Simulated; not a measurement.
`C=CB(Cl)Cl` + `N=C=O` → `O=C=NB(Cl)Cl` + `C=C` at 500 K and 1 bar (ligand exchange at a B–C bond).

Program: an electronic-structure code. Geometries: PBE0-D4/def2-TZVP. ΔE: electronic, gas phase. CBS: MP2 limit from def2 TZ/QZ plus the TZ coupled-cluster correction, frozen cores. This one scheme is used for every species. Each species was taken in one conformer, which may not be the lowest.

```tsv
species	CCSD(T)/CBS energy (Eh)	H − E (kJ/mol)	S (J/(mol·K))
`C=CB(Cl)Cl`	-1022.33002	167.7	379.3
`N=C=O`	-168.51995	77.7	264.2
`O=C=NB(Cl)Cl`	-1112.39409	91.9	394.4
`C=C`	-78.48111	155.1	245.3
```

H − E and S are ideal-gas, rigid-rotor, harmonic terms from PBE0-D4/def2-TZVP, for one conformer and one mirror image of each species. 1 Eh = 2625.50 kJ/mol, R = 8.31446 J/(mol·K).

Task: By hand: ΔE, ΔH, ΔS and ΔG.

Result: ΔE = (-1112.39409) + (-78.48111) − (-1022.33002) − (-168.51995) = -0.02523 Eh = -66.2 kJ/mol. Δ(H − E) = 91.9 + 155.1 − 167.7 − 77.7 = 1.6, so ΔH = -64.6 kJ/mol. ΔS = 394.4 + 245.3 − 379.3 − 264.2 = -3.8 J/(mol·K). ΔG = -64.6 − 500 × (-3.8)/1000 = -62.7 kJ/mol.

Task: By hand: the equilibrium constant, and the temperature at which ΔG would vanish if ΔH and ΔS stayed fixed.

Result: log₁₀ K = −ΔG/(RT ln 10) = 6.6. ΔG = 0 at ΔH/ΔS = 17000 K, far beyond where these terms or the molecules hold.

The number of gas molecules stays the same, so ΔS is small and ΔH decides. A doubt of 5 kJ/mol in ΔE shifts log₁₀ K by 0.5 here. Other conformers and mirror images would add mixing entropy, several J/(mol·K) or more a flexible species. Modes under 60 cm⁻¹, often nearly free rotors, make the harmonic entropy too high. These are equilibria of isolated gas molecules and say nothing of rates. Largest T1 diagnostic: 0.018 (customary marks: 0.02 for closed shells, 0.045 for open ones).

Wall times of runs on species here (4 to 8 atoms): PBE0-D4/def2-TZVP relaxation (4 runs), 2.9 to 45 s each; PBE0-D4/def2-TZVP vibrational analysis (4 runs), 12 to 90 s each. They ran on 2 to 4 threads of various AMD EPYC and Arm Neoverse processors (where recorded). Some hosts were shared, so the times are rough. The program was a development build.
